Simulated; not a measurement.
Ne V, 6 electrons, occupied as [He] 2s2 2p2 (the NIST ground configuration). All-electron calculation, non-relativistic Kohn-Sham, BP86, spin-unpolarised, spherical densities, point nucleus. Program: a radial shooting solver on a logarithmic mesh with Libxc functionals.

Radial electron density D(r) = 4 pi r^2 rho(r):

| r (bohr) | D(r) (e/bohr) |
|---|---|
| 0.01229 | 0.9439 |
| 0.01501 | 1.333 |
| 0.01819 | 1.837 |
| 0.02221 | 2.528 |
| 0.02713 | 3.418 |
| 0.03314 | 4.523 |
| 0.04047 | 5.828 |
| 0.04904 | 7.214 |
| 0.0599 | 8.674 |
| 0.07316 | 9.951 |
| 0.08936 | 10.79 |
| 0.1091 | 10.92 |
| 0.1333 | 10.21 |
| 0.1615 | 8.783 |
| 0.1973 | 6.886 |
| 0.241 | 5.145 |
| 0.2943 | 4.133 |
| 0.3595 | 4.095 |
| 0.4391 | 4.751 |
| 0.532 | 5.386 |
| 0.6498 | 5.379 |
| 0.7936 | 4.447 |
| 0.9694 | 2.938 |
| 1.184 | 1.497 |
| 1.446 | 0.5616 |
| 1.752 | 0.1561 |
| 2.14 | 0.02731 |
| 2.614 | 0.002923 |

D(r) has 2 maxima, at r = 0.102, 0.590 bohr, and minima at 0.327 bohr, inside which lie 2.19 electrons.

Cost: the calculation behind this took 0.03 s of wall time on one thread (processor not recorded).
